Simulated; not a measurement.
Question: Name a neutral molecule of B, C, N, O and H with HOMO–LUMO gap (ωB97M-V/def2-TZVPP) between 10.65 and 10.95 eV and LUMO energy (B3LYP/def2-TZVPP) between -1.65 and -1.35 eV (PBE0-D4/def2-TZVP geometry).

Answer: `B/C=N\BO` (10.70 eV, -1.50 eV). Other molecules can fit too; these were computed, each in one conformer that needn't be the lowest.

B3LYP here is the variant with VWN-RPA as its local correlation; programs differ in this.

Wall-clock time of a run on this molecule: PBE0-D4/def2-TZVP vibrational analysis, 2.8 min. It ran on 2 threads of Arm Neoverse V2. Shared host; development build.
